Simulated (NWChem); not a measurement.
```json
[
 {"": "A", "SMILES": "[SeH][Be][F]", "formula": "BeHSeF", "geometry optimised at": "B3LYP/6-31G* (spherical d)"},
 {"": "B", "SMILES": "[V]([F])([CH3])(=[S])[F]", "formula": "CH3F2SV", "geometry optimised at": "PBE0/def2-SVP"},
 {"": "C", "SMILES": "C=C([SiH3])Cl", "formula": "C2H5ClSi", "geometry optimised at": "PBE-D3(BJ)/def2-SVP"},
 {"": "D", "SMILES": "C=[CH][Al]([OH])[Cl]", "formula": "C2H4AlClO", "geometry optimised at": "B3LYP/6-31G* (spherical d)"}
]
```

**Question.** Rank by dipole moment, lowest first, as NWChem gives it at LC-wPBE (HJS exchange hole, range parameter 0.4 per bohr)/6-31G*. Flexible species stand in one conformer each, which need not be the lowest.

**Answer.** A (0.77 D), D (1.36 D), C (1.72 D), B (2.00 D)
